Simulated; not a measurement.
Results of a calculation; reference values are marked as such.
All-electron atom: Cm in [Rn] 5f7 6d1 7s2 (the NIST ground configuration). Code: a radial shooting solver on a logarithmic mesh with Libxc functionals. Model: Dirac Kohn-Sham, Wu-Cohen GGA, spin-unpolarised, spherical densities, finite nucleus; open shells fill j = l - 1/2 first; Fermi nuclear charge, rms radius 5.8153 fm.

X-ray form factor f0, the Fourier transform of the density (f0(0) = 96):

sin(theta)/lambda (1/angstrom),f0 (electrons)
0.05,94.340
0.1,90.417
0.15,85.772
0.2,81.059
0.25,76.454
0.3,72.065
0.4,64.260
0.5,57.812
0.6,52.439
0.8,43.901
1,37.420
1.25,31.173
1.5,26.176
2,18.995

Timing: the calculation behind this took 0.24 s on one thread (processor not recorded).
